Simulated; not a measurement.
Geometry optimisation, RKS PBE0-D4/6-31G* in the program.

Input:

```yaml
crystal:
  periodic: [false, false, false]
  atoms:
    - { symbol: B, position_ang: [0.035426, 0.572448, -0.240481] }
    - { symbol: F, position_ang: [0.057813, -0.504768, 2.040874] }
    - { symbol: C, position_ang: [1.416774, 0.083389, -0.793908] }
    - { symbol: H, position_ang: [1.52216, -1.002891, -0.678694] }
    - { symbol: H, position_ang: [1.470761, 0.285511, -1.874069] }
    - { symbol: H, position_ang: [2.285082, 0.560527, -0.322724] }
    - { symbol: H, position_ang: [-1.002384, 0.017641, -0.472005] }
    - { symbol: O, position_ang: [-0.111878, 1.761577, 0.463735] }
    - { symbol: H, position_ang: [0.746544, 2.192535, 0.579465] }
    - { symbol: H, position_ang: [-0.345298, 0.33053, 2.125409] }
basis:
  gaussian: { orbitals: "6-31G*" }
hamiltonian:
  xc: pbe0
  dispersion: d4
relax:
  f_tol: 0.03
  max_steps: 50
output:
  orbitals: {}
```

Launched with:

```bash
$ dft run input.yaml --threads 1 --pin off --max-ram 2048MiB --backend cpu --events-out ev --progress --plain --runs-dir out
```

**Question.** Where does it end, and by what steps?

**Answer.** The run converged. After 13 steps the energy has fallen by 0.076 eV; F2 moved furthest, 0.65 Å.

| step | energy less start (eV) | largest force component (eV/Å) | accepted |
| --- | --- | --- | --- |
| 0 | 0.0000 | 0.618 | yes |
| 1 | -0.0109 | 1.460 | yes |
| 2 | -0.0322 | 0.997 | yes |
| 3 | -0.0527 | 0.429 | yes |
| 4 | -0.0628 | 0.115 | yes |
| 5 | -0.0669 | 0.108 | yes |
| 6 | -0.0700 | 0.232 | yes |
| 7 | -0.0719 | 0.204 | yes |
| 8 | -0.0742 | 0.136 | yes |
| 9 | -0.0751 | 0.101 | yes |
| 10 | -0.0756 | 0.070 | yes |
| 11 | -0.0758 | 0.043 | yes |
| 12 | -0.0758 | 0.046 | yes |
| 13 | -0.0760 | 0.010 | yes |

```xyz
10
Properties=species:S:1:pos:R:3
B 0.113 0.526 -0.270
F -0.386 -0.345 2.487
C 1.464 0.143 -0.958
H 1.708 -0.900 -0.715
H 1.362 0.173 -2.051
H 2.323 0.764 -0.677
H -0.923 -0.022 -0.517
O 0.011 1.530 0.661
H 0.867 1.949 0.832
H -0.464 0.477 2.035
```

Whether the end is a true minimum wasn't checked by a vibrational analysis.

The run took 45 s on 1 thread of Arm Neoverse V1 (shared host), peak memory 0.16 GiB.
